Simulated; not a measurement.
`C=[CH][Ga]([F])[F]`. Charge 0, multiplicity 1.

```xyz
8

C     0.952    0.494    0.942
C     0.040    0.724    0.002
Ga   -0.870   -0.739   -0.846
F    -2.089   -0.618   -2.086
F    -0.533   -2.401   -0.422
H     1.215   -0.510    1.263
H     1.479    1.307    1.436
H    -0.194    1.743   -0.289
```

What are the harmonic wavenumbers in cm⁻¹ at PBE0-D4/def2-TZVP (finite differences of forces, unscaled)? (Best estimate.)

Computed: 80, 91, 189, 199, 302, 488, 587, 693, 703, 1014, 1026, 1047, 1278, 1439, 1658, 3133, 3177, 3220.

Is this a minimum?

Yes, all 18 modes are real.

Give the ideal-gas thermochemistry at 298.15 K and 1 bar (rigid rotor, harmonic oscillator; point group Cs, symmetry number 1).

Zero-point energy 121.6 kJ/mol; H(298) − E = 141.5 kJ/mol; entropy 346.7 J/(mol·K), of which translation 170.0, rotation 112.3, vibration 64.4; G(298) − E = 38.2 kJ/mol. Modes under 100 cm⁻¹ are hindered rotations or soft bends, so the harmonic entropy is rough.

And at 400, 500, 600, 800 and 1000 K?


| T (K) | H − E (kJ/mol) | S (J/mol/K) | G − E (kJ/mol) |
| --- | --- | --- | --- |
| 400 | 151.9 | 376.5 | 1.3 |
| 500 | 163.3 | 401.9 | -37.7 |
| 600 | 175.7 | 424.5 | -79.0 |
| 800 | 202.6 | 463.1 | -167.9 |
| 1000 | 231.6 | 495.5 | -263.8 |

Rotational constants (cm⁻¹)?

0.2032, 0.08536, 0.06011.

Wall-clock times of runs on this molecule (8 atoms): PBE0-D4/def2-TZVP relaxation, 14 s; PBE0-D4/def2-TZVP vibrational analysis, 58 s. They ran on 4 threads of Intel Xeon 6975P-C. The hosts were shared, and the program was a development build.
